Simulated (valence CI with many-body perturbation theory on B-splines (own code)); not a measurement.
E1 transitions of Bk⁹⁰⁺

Method: relativistic CI+MBPT: five valence electrons over a frozen Dirac-Fock core [He], radial functions for each j: 9 s, 9 p, 8 d, 6 f, 3 g, 1 h, with the one-electron correlation potential Σ1, the two-electron term Σ2, the three-electron term Σ3, Breit, model QED; selected CI, second order for the rest (own B-spline code, finite nucleus).

No measured spectrum was set against this ion. As an estimate, large intervals hold to a few tenths of a per cent, small ones and those within an open d or f shell to about a per cent. Among the levels kept, up to 1500 cm⁻¹ of a level comes from second order outside the variational space, and about a tenth of that is noise between levels of different J, which matters for small intervals.

Lines 151 to 200 of 277 in falling wavelength, among levels below 22771 eV, chosen from the strongest by gf and those to the six lowest levels. Wavelengths and rates use the calculated energies. Electric multipoles are in the length gauge, E1 and E2 with the static RPA response of the core. Weak lines are less certain than strong ones. Lines between different terms over intervals too small for the method are left out, as are lines whose strength nearly cancels. The highest levels of a list are the least certain.

Levels are named by their leading jj configuration (3d3/2^4 stands for four electrons in 3d with j = 3/2), which in mixed levels can hold well under half, so a name can repeat and another be missing. Letters in brackets count levels of one name in rising energy.

```csv
λ vac (nm),Upper,Lower,A (s⁻¹),S (a.u.)
0.08330,(2s^2 2p1/2^2 3s) J=1/2,(2s^2 2p1/2^2 2p3/2) J=3/2,9.66e+14,5.51e-04
0.08321,(2s^2 2p1/2 2p3/2 3s) J=3/2 [a],(2s^2 2p1/2 2p3/2^2) J=5/2,8.29e+13,9.43e-05
0.08317,(2s 2p1/2^2 2p3/2 3s) J=3/2 [a],(2s 2p1/2^2 2p3/2^2) J=5/2,7.28e+14,8.27e-04
0.08312,(2s^2 2p1/2 2p3/2 3s) J=5/2,(2s^2 2p1/2 2p3/2^2) J=5/2,4.57e+14,7.77e-04
0.08310,(2s^2 2p1/2 2p3/2 3s) J=3/2 [a],(2s^2 2p1/2 2p3/2^2) J=3/2,4.12e+14,4.67e-04
0.08305,(2s^2 2p1/2 2p3/2 3s) J=3/2 [b],(2s^2 2p1/2 2p3/2^2) J=5/2,7.00e+14,7.91e-04
0.08302,(2s^2 2p1/2 2p3/2 3s) J=1/2,(2s^2 2p1/2 2p3/2^2) J=3/2,8.11e+14,4.58e-04
0.08301,(2s^2 2p1/2 2p3/2 3s) J=5/2,(2s^2 2p1/2 2p3/2^2) J=3/2,3.24e+13,5.49e-05
0.08295,(2s^2 2p1/2 2p3/2 3s) J=3/2 [b],(2s^2 2p1/2 2p3/2^2) J=3/2,1.14e+14,1.29e-04
0.08253,(2s 2p1/2^2 2p3/2 3s) J=3/2 [b],(2s 2p1/2^2 2p3/2^2) J=5/2,6.10e+13,6.77e-05
0.08007,(2s 2p1/2^2 2p3/2 3p1/2) J=3/2 [a],(2s^2 2p1/2 2p3/2^2) J=1/2,1.23e+11,1.25e-07
0.07964,(2s 2p1/2^2 2p3/2 3p1/2) J=5/2,(2s^2 2p1/2 2p3/2^2) J=5/2,2.62e+11,3.91e-07
0.07963,(2s 2p1/2^2 2p3/2 3p1/2) J=3/2 [a],(2s^2 2p1/2 2p3/2^2) J=5/2,6.33e+10,6.31e-08
0.07953,(2s 2p1/2^2 2p3/2 3p1/2) J=3/2 [a],(2s^2 2p1/2 2p3/2^2) J=3/2,1.46e+12,1.45e-06
0.07942,(2s 2p1/2^2 2p3/2 3p1/2) J=3/2 [b],(2s^2 2p1/2 2p3/2^2) J=1/2,4.02e+11,3.97e-07
0.07898,(2s 2p1/2^2 2p3/2 3p1/2) J=3/2 [b],(2s^2 2p1/2 2p3/2^2) J=5/2,6.31e+11,6.14e-07
0.07889,(2s 2p1/2^2 2p3/2 3p1/2) J=1/2,(2s^2 2p1/2 2p3/2^2) J=3/2,3.48e+11,1.69e-07
0.07888,(2s 2p1/2^2 2p3/2 3p1/2) J=3/2 [b],(2s^2 2p1/2 2p3/2^2) J=3/2,5.45e+11,5.28e-07
0.07796,(2s^2 2p1/2 2p3/2 3p3/2) J=1/2 [a],(2s 2p1/2^2 2p3/2^2) J=1/2,6.07e+11,2.84e-07
0.07794,(2s^2 2p1/2 2p3/2 3p3/2) J=3/2 [a],(2s 2p1/2^2 2p3/2^2) J=1/2,1.10e+11,1.03e-07
0.07786,(2s^2 2p1/2^2 4p1/2) J=1/2,(2s 2p1/2^2 2p3/2^2) J=1/2,1.57e+11,7.30e-08
0.07775,(2s^2 2p1/2 2p3/2 3p3/2) J=3/2 [b],(2s 2p1/2^2 2p3/2^2) J=1/2,8.25e+10,7.66e-08
0.07752,(2s^2 2p1/2 2p3/2 3p3/2) J=1/2 [b],(2s 2p1/2^2 2p3/2^2) J=1/2,3.04e+11,1.40e-07
0.07721,(2s^2 2p1/2 2p3/2 3p3/2) J=5/2 [a],(2s 2p1/2^2 2p3/2^2) J=5/2,4.96e+11,6.76e-07
0.07716,(2s^2 2p1/2 2p3/2 3p3/2) J=3/2 [a],(2s 2p1/2^2 2p3/2^2) J=5/2,2.47e+11,2.24e-07
0.07715,(2s^2 2p1/2 2p3/2 3p3/2) J=7/2,(2s 2p1/2^2 2p3/2^2) J=5/2,4.80e+10,8.70e-08
0.07694,(2s^2 2p1/2 2p3/2 3p3/2) J=5/2 [b],(2s 2p1/2^2 2p3/2^2) J=5/2,1.70e+11,2.30e-07
0.07495,(2s 2p1/2^2 2p3/2 3d3/2) J=3/2 [a],(2s 2p1/2^2 2p3/2^2) J=1/2,3.09e+14,2.57e-04
0.07490,(2s 2p1/2^2 2p3/2 3d3/2) J=1/2 [a],(2s 2p1/2^2 2p3/2^2) J=1/2,1.82e+14,7.54e-05
0.07449,(2s^2 2p1/2 2p3/2 3d3/2) J=3/2 [a],(2s^2 2p1/2 2p3/2^2) J=1/2,1.76e+14,1.44e-04
0.07444,(2s^2 2p1/2 2p3/2 3d3/2) J=1/2 [a],(2s^2 2p1/2 2p3/2^2) J=1/2,2.79e+14,1.14e-04
0.07441,(2s 2p1/2^2 2p3/2 3d3/2) J=5/2 [b],(2s 2p1/2^2 2p3/2^2) J=3/2,1.38e+14,1.69e-04
0.07440,(2s 2p1/2^2 2p3/2 3d3/2) J=3/2 [b],(2s 2p1/2^2 2p3/2^2) J=3/2,4.39e+14,3.57e-04
0.07439,(2s 2p1/2^2 2p3/2 3d3/2) J=3/2 [b],(2s 2p1/2^2 2p3/2^2) J=1/2,1.20e+14,9.73e-05
0.07432,(2s^2 2p1/2 2p3/2 3d3/2) J=3/2 [b],(2s^2 2p1/2 2p3/2^2) J=1/2,3.02e+14,2.45e-04
0.07431,(2s 2p1/2^2 2p3/2 3d3/2) J=1/2 [b],(2s 2p1/2^2 2p3/2^2) J=3/2,4.52e+14,1.83e-04
0.07431,(2s 2p1/2^2 2p3/2 3d3/2) J=1/2 [b],(2s 2p1/2^2 2p3/2^2) J=1/2,3.66e+14,1.48e-04
0.07428,(2s 2p1/2^2 2p3/2 3d3/2) J=5/2 [a],(2s 2p1/2^2 2p3/2^2) J=5/2,4.22e+14,5.12e-04
0.07425,(2s^2 2p1/2 2p3/2 3d3/2) J=1/2 [b],(2s^2 2p1/2 2p3/2^2) J=1/2,1.92e+14,7.74e-05
0.07423,(2s 2p1/2^2 2p3/2 3d3/2) J=3/2 [a],(2s 2p1/2^2 2p3/2^2) J=5/2,7.28e+14,5.88e-04
0.07423,(2s 2p1/2^2 2p3/2 3d3/2) J=7/2,(2s 2p1/2^2 2p3/2^2) J=5/2,1.80e+14,2.91e-04
0.07421,(2s^2 2p1/2^2 3d3/2) J=3/2,(2s^2 2p1/2^2 2p3/2) J=3/2,7.85e+14,6.33e-04
0.07416,(2s^2 2p1/2^2 4p3/2) J=3/2,(2s 2p1/2^2 2p3/2^2) J=5/2,6.10e+11,4.91e-07
0.07411,(2s^2 2p1/2 2p3/2 3d3/2) J=5/2 [a],(2s^2 2p1/2 2p3/2^2) J=5/2,4.61e+14,5.56e-04
0.07411,(2s^2 2p1/2 2p3/2 3d3/2) J=3/2 [a],(2s^2 2p1/2 2p3/2^2) J=5/2,1.20e+14,9.65e-05
0.07404,(2s^2 2p1/2 2p3/2 3d3/2) J=7/2,(2s^2 2p1/2 2p3/2^2) J=5/2,2.01e+14,3.22e-04
0.07403,(2s^2 2p1/2 2p3/2 3d3/2) J=5/2 [a],(2s^2 2p1/2 2p3/2^2) J=3/2,1.37e+12,1.65e-06
0.07402,(2s^2 2p1/2 2p3/2 3d3/2) J=3/2 [a],(2s^2 2p1/2 2p3/2^2) J=3/2,5.30e+14,4.25e-04
0.07397,(2s^2 2p1/2 2p3/2 3d3/2) J=1/2 [a],(2s^2 2p1/2 2p3/2^2) J=3/2,4.98e+14,1.99e-04
0.07396,(2s^2 2p1/2 2p3/2 3d3/2) J=5/2 [b],(2s^2 2p1/2 2p3/2^2) J=5/2,5.48e+13,6.57e-05
```

Timing: the run behind this took 2.8 min of wall time on one thread of Arm Neoverse V1. The host was shared, so the time is rough.
